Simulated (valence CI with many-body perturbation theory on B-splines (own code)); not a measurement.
**Questions on Md80+**

Level of theory: relativistic CI+MBPT: three valence electrons over a frozen Dirac-Fock core [Ar], radial functions for each j: 9 s, 9 p, 10 d, 8 f, 5 g, 3 h, 1 i, with the one-electron correlation potential Σ1 (screened to all orders), the two-electron term Σ2, the three-electron term Σ3, Breit, model QED; selected single and double excitations, second order for the rest (own B-spline code, finite nucleus).

The last digits are not significant, and no measured levels were compared; by estimate large intervals hold to a few tenths of a per cent, small ones and those within an open d or f shell to about a per cent. The list stops below the first excitations out of the core. Only levels of the ground parity were solved; by the run's estimate the other parity begins above the list, which can be wrong where configurations are misplaced.

Levels are named by their leading jj configuration (3d3/2^4 stands for four electrons in 3d with j = 3/2), which in mixed levels can hold well under half, so a name can repeat and another be missing.

Rates and lifetimes use the calculated energies. Strong lines usually hold to 10 to 20 %, long lifetimes can be off by a factor of two.

(1) What is the ground level?

(2) What is the ionisation energy?

(3) How well does LS coupling describe the low levels?

Answers

(1) (3d3/2^3) J=3/2, composition 44 % 3d3 2D + 37 % 3d3 4F + 13 % 3d3 2P, g = 0.752.

(2) 11133 eV; NIST lists 11130 ± 150 eV (theoretical).

(3) Among the lowest 6 levels the leading LS term, summed over configurations, holds 52 % on average. For single configurations the figures are 52 % in LS and 100 % in jj coupling. Terms mix most in the J = 3/2 level at 2526200 cm⁻¹, where the leading one holds 38 %.

Time and hardware: the run behind this took 25 s on one thread of Arm Neoverse V2. The host was shared, so the time is rough.
